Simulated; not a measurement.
The numbers below are computed, except where a source is named.
Gd III, 62 electrons, occupied as [Xe] 4f7 5d1.

Level of theory: Dirac Kohn-Sham, PBE, spin-unpolarised, spherical densities, point nucleus; open shells are shared between the two j in proportion to 2j + 1; speed of light set to 1370.36 atomic units (10 times the physical value, a model run) (a radial shooting solver on a logarithmic mesh with Libxc functionals).

Energy parts (hartree):
| part | energy |
|---|---|
| total | -10826.6476 |
| kinetic | 10831.6199 |
| electron-nucleus | -25663.6778 |
| Hartree | 4244.0568 |
| exchange-correlation | -238.6464 |

Orbitals (lengths in bohr, moments of r in powers of bohr; <r^-3> diverges for s and p1/2):
orbital  occ.  eigenvalue (hartree)  <r^-3>      <r>      <r^4>   <1/r>  small-component weight
1s1/2       2             -1731.599       -  0.02369  1.420e-06   63.53                5.36e-04
2s1/2       2             -276.2901       -   0.1008  0.0002397   14.77                1.16e-04
2p1/2       2             -262.8805       -  0.08551  0.0001528   14.79                1.16e-04
2p3/2       4             -262.6581    8956  0.08557  0.0001532   14.78                1.16e-04
3s1/2       2             -61.36179       -   0.2604   0.008935   5.568                3.68e-05
3p1/2       2             -55.39708       -   0.2501   0.008181   5.508                3.62e-05
3p3/2       4             -55.35194    1824   0.2502   0.008196   5.504                3.62e-05
3d3/2       4             -44.24715   311.9   0.2221   0.005925   5.402                3.51e-05
3d5/2       6             -44.23579   311.5   0.2222   0.005929   5.401                3.51e-05
4s1/2       2             -12.52401       -   0.5870     0.2190   2.375                1.15e-05
4p1/2       2             -10.19070       -   0.6008     0.2509   2.282                1.08e-05
4p3/2       4             -10.18076   402.2   0.6011     0.2514   2.280                1.08e-05
4d3/2       4              -6.02510   57.99   0.6360     0.3563   2.076                9.22e-06
4d5/2       6              -6.02301   57.92   0.6361     0.3566   2.075                9.22e-06
4f5/2       3              -0.96700   8.693   0.8230      1.987   1.575                5.66e-06
4f7/2       4              -0.96670   8.690   0.8231      1.988   1.575                5.66e-06
5s1/2       2              -2.09359       -    1.419      7.553  0.9233                2.41e-06
5p1/2       2              -1.46082       -    1.589      12.54  0.8175                1.91e-06
5p3/2       4              -1.45946   55.00    1.590      12.57  0.8170                1.91e-06
5d3/2     0.4              -0.57495   3.876    2.320      68.57  0.5536                8.90e-07
5d5/2     0.6              -0.57482   3.870    2.320      68.62  0.5535                8.90e-07

The highest occupied level is 5d5/2 at -15.642 eV. The density falls to 0.001 e/bohr^3 at r = 3.69 bohr.

The run behind this took 0.14 s on one thread (processor not recorded).
